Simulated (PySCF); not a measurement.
Isomers of C3H10OSSi2, one GFN2-xTB conformer each. Single-point energies are computed at PBE0/pcSseg-1 (PySCF, gas phase, no added dispersion term), electronic only.

```tsv
SMILES	GFN2-xTB relative energy (kJ/mol)
O=C([SiH3])CSC[SiH3]	381.7
S[SiH2]O[SiH2]C1CC1	0.0
CC(=S)O[SiH2]C[SiH3]	177.7
[SiH3]C[Si@H]1COCS1	268.6
C=CC[Si@@H](O)[SiH2]S	205.6
```

Conformers: `[O:1]=[C:2]([SiH3:3])[CH2:4][S:5][CH2:6][SiH3:7]` with O1–C2–C4–S5 128°, C2–C4–S5–C6 -68°, C4–S5–C6–Si7 171°; `[SH:1][SiH2:2][O:3][SiH2:4][CH:5]1[CH2:6][CH2:7]1` with H–S1–Si2–O3 180°, S1–Si2–O3–Si4 32°, Si2–O3–Si4–C5 54°, O3–Si4–C5–C6 96°; `[CH3:1][C:2](=[S:3])[O:4][SiH2:5][CH2:6][SiH3:7]` with C1–C2–O4–Si5 177°, C2–O4–Si5–C6 179°, O4–Si5–C6–Si7 37°; `[SiH3:1][CH2:2][Si@H:3]1[CH2:4][O:5][CH2:6][S:7]1` with Si1–C2–Si3–C4 -51°, C2–Si3–C4–O5 141°, Si3–C4–O5–C6 -50°, C4–O5–C6–S7 56°, O5–C6–S7–Si3 -31°; `[CH2:1]=[CH:2][CH2:3][Si@@H:4]([OH:5])[SiH2:6][SH:7]` with C1–C2–C3–Si4 -96°, C2–C3–Si4–O5 60°, C3–Si4–O5–H -47°, C3–Si4–Si6–S7 59°, Si4–Si6–S7–H 176°.

Problem. What does PBE0/pcSseg-1 give for the same structures?

Solution. 
```csv
SMILES,PBE0/pcSseg-1 E (Eh),PBE0/pcSseg-1 (kJ/mol),GFN2-xTB (kJ/mol),point group
S[SiH2]O[SiH2]C1CC1,-1172.14096,0.0,0.0,C1
C=CC[Si@@H](O)[SiH2]S,-1172.10947,82.7,205.6,C1
CC(=S)O[SiH2]C[SiH3],-1172.10013,107.2,177.7,C1
[SiH3]C[Si@H]1COCS1,-1172.08417,149.1,268.6,C1
O=C([SiH3])CSC[SiH3],-1172.02997,291.4,381.7,C1
```

Both levels put the same isomer lowest; measured from each level's own lowest isomer, the values differ by up to 122.9 kJ/mol (C=CC[Si@@H](O)[SiH2]S: 205.6 against 82.7). As drawn, the lowest has a three-membered ring, an S–H bond and an Si–O bond, which the highest lacks; the highest has a C=O bond, which the lowest lacks.

Problem. Which frontier levels, dipoles and rotational constants go with these structures?

Solution. 
```
               SMILES  HOMO (eV, PBE0/pcSseg-1)  LUMO (eV)  dipole (D)       A, B, C (MHz)
  S[SiH2]O[SiH2]C1CC1                     -7.31       0.12        1.46  2885, 652.6, 619.7
C=CC[Si@@H](O)[SiH2]S                     -7.15      -0.69        1.78  2785, 673.3, 576.1
 CC(=S)O[SiH2]C[SiH3]                     -6.64      -1.43        2.22  2739, 759.7, 619.3
  [SiH3]C[Si@H]1COCS1                     -6.80       0.15        2.28  2203, 957.6, 921.1
 O=C([SiH3])CSC[SiH3]                     -6.85      -1.33        1.50  2196, 782.1, 738.7
```

Problem. As an exercise, what shares would exp(−E/RT) give at 2000 K from these electronic energies alone (no entropy, no degeneracies)?

Solution. RT = 16.629 kJ/mol: S[SiH2]O[SiH2]C1CC1 99.1 %, C=CC[Si@@H](O)[SiH2]S 0.7 %, CC(=S)O[SiH2]C[SiH3] 0.2 %, [SiH3]C[Si@H]1COCS1 under 0.1 %, O=C([SiH3])CSC[SiH3] under 0.1 %.

Time and hardware: 5 timed runs behind this (PBE0/pcSseg-1 NMR shielding; inputs of 17 atoms) needed 34 to 59 s of wall time each (median 50 s), on one thread of Arm Neoverse N1 or Arm Neoverse V1 (where recorded). Some hosts were shared with other jobs.
